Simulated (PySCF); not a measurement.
Below is a simulated gas-phase C 1s photoelectron spectrum of `O=S1(=O)C=C[C@@H](N[SiH3])C1`.

Every computed line was given a Gaussian of 1.0 eV full width at half maximum and an area set by the number of equivalent atoms; the highest printed point is 100. Computed with delta-SCF UKS SCAN, pcX-2 on the ionised atom, pcseg-1 elsewhere, spin-free X2C (PySCF).

```tsv
binding energy (eV)	intensity
289.7	0
289.8	0
289.9	1
290.0	1
290.1	2
290.2	4
290.3	7
290.4	11
290.5	18
290.6	27
290.7	38
290.8	51
290.9	64
291.0	78
291.1	89
291.2	97
291.3	100
291.4	98
291.5	91
291.6	81
291.7	68
291.8	56
291.9	46
292.0	38
292.1	33
292.2	30
292.3	31
292.4	32
292.5	34
292.6	35
292.7	34
292.8	33
292.9	29
293.0	25
293.1	20
293.2	15
293.3	11
293.4	8
293.5	5
293.6	3
293.7	2
293.8	1
293.9	0
294.0	0
294.1	0
```

Q: How many maxima does the curve show, and how many computed lines lie under it?

A: The curve has 2 maxima (at 291.3 and 292.6 eV). Under it lie 4 lines from 4 inequivalent carbon sites. At this width some lines have no maximum of their own.

Q: Decompose the envelope and assign each component. Numbering: `[O:1]=[S:2]1(=[O:3])[CH:4]=[CH:5][C@@H:6]([NH:7][SiH3:8])[CH2:9]1`.

A: 
```json
{"position (eV)": "291.20", "relative area": "1", "line": "C 1s", "atoms": "C4", "environment": "alkene CH carbon"}
{"position (eV)": "291.31", "relative area": "1", "line": "C 1s", "atoms": "C5", "environment": "alkene CH carbon"}
{"position (eV)": "291.41", "relative area": "1", "line": "C 1s", "atoms": "C9", "environment": "sp3 carbon bound to sulfur"}
{"position (eV)": "292.66", "relative area": "1", "line": "C 1s", "atoms": "C6", "environment": "sp3 carbon bound to nitrogen"}
```

Q: What are the centre and the root-mean-square width of the whole band?

A: The area-weighted mean of the lines is 291.65 eV. Their own spread about it is 0.59 eV (rms) and each Gaussian has σ = 1.0/2.355 = 0.42 eV; the variances add, which gives 0.73 eV.

Lowest listed C 1s: C4, bonded to S, C (double bond) and H. Highest, 1.46 eV above it: C6, bonded to N, 2 C and H. The widest gap between neighbouring values is 1.25 eV, between 291.41 and 292.66 eV. Summing the Pauling electronegativity differences to the bonded atoms, each weighted by its formal bond order, gives -0.32 for the lowest site and +0.14 for the highest; no listed site has a larger sum than the highest. The smallest sum, -0.67, belongs to C9, 0.21 eV above the lowest.

No satellites, vibrations or lifetime broadening are included. Isolated species at its PBE0-D3(BJ)/def2-SVP geometry (one conformer only).

Timing: the PySCF run behind this (18 atoms in its input) took 5.3 min on one thread (processor not recorded).
